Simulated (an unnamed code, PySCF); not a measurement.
Ga2(mu-F)2(F)4 (F6Ga2), SMILES [F][Ga]([F])[F].[F][Ga]([F])[F] (of the two monomers; the molecule is their bridged dimer), neutral, multiplicity 1. Atoms are numbered in the order given.

```xyz
8

Ga     0.0000     0.0000     1.4741
Ga     0.0000     0.0000    -1.4740
F     -1.2246    -0.0047     0.0000
F     -0.0063     1.5481     2.2489
F      0.0063    -1.5481     2.2489
F      1.2246     0.0047     0.0000
F     -0.0054     1.5481    -2.2489
F      0.0054    -1.5481    -2.2489
```

Geometry optimised at B3LYP-D3(BJ)/def2-SVP. The isomer is the one that the SMILES or the coordinates give; other isomers of the formula were not compared.

Two levels are set side by side: PBE-D3(BJ)/def2-SVP (unnamed code) and B3LYP-D3(BJ)/def2-SVP (unnamed code). Each level has its own optimised geometry; the coordinates shown are those of the second. Frequencies come from the Hessian of PySCF at each geometry. Differences are taken from unrounded values.

```json
[
 {"quantity": "mean bond length (Å)", "B3LYP-D3(BJ)": "1.824"},
 {"quantity": "bond Ga1–F3 (Å)", "B3LYP-D3(BJ)": "1.916"},
 {"quantity": "bond Ga1–F4 (Å)", "B3LYP-D3(BJ)": "1.731"},
 {"quantity": "bond Ga1–F5 (Å)", "B3LYP-D3(BJ)": "1.731"},
 {"quantity": "bond Ga1–F6 (Å)", "B3LYP-D3(BJ)": "1.916"},
 {"quantity": "bond Ga2–F3 (Å)", "B3LYP-D3(BJ)": "1.916"},
 {"quantity": "bond Ga2–F6 (Å)", "B3LYP-D3(BJ)": "1.916"},
 {"quantity": "bond Ga2–F7 (Å)", "B3LYP-D3(BJ)": "1.731"},
 {"quantity": "bond Ga2–F8 (Å)", "B3LYP-D3(BJ)": "1.731"},
 {"quantity": "highest harmonic wavenumber (cm⁻¹)", "B3LYP-D3(BJ)": "787"},
 {"quantity": "mean harmonic wavenumber (cm⁻¹)", "B3LYP-D3(BJ)": "358"},
 {"quantity": "zero-point energy (kcal/mol)", "B3LYP-D3(BJ)": "9.20"}
]
```

Question: What does PBE-D3(BJ) give, and how far is it from B3LYP-D3(BJ)? (An estimate is asked for; the answer gives what the named calculation found.)

Answer: 
| quantity | PBE-D3(BJ) | PBE-D3(BJ) minus B3LYP-D3(BJ) |
|---|---|---|
| mean bond length (Å) | 1.838 | 0.014 |
| bond Ga1–F3 (Å) | 1.932 | 0.016 |
| bond Ga1–F4 (Å) | 1.744 | 0.012 |
| bond Ga1–F5 (Å) | 1.744 | 0.012 |
| bond Ga1–F6 (Å) | 1.932 | 0.016 |
| bond Ga2–F3 (Å) | 1.932 | 0.016 |
| bond Ga2–F6 (Å) | 1.932 | 0.016 |
| bond Ga2–F7 (Å) | 1.744 | 0.012 |
| bond Ga2–F8 (Å) | 1.744 | 0.012 |
| highest harmonic wavenumber (cm⁻¹) | 761 | -26 |
| mean harmonic wavenumber (cm⁻¹) | 344 | -14 |
| zero-point energy (kcal/mol) | 8.84 | -0.36 |

GGA bonds tend to be longer and softer than those of functionals with exact exchange. Differences between two approximate levels are no errors against the true value.
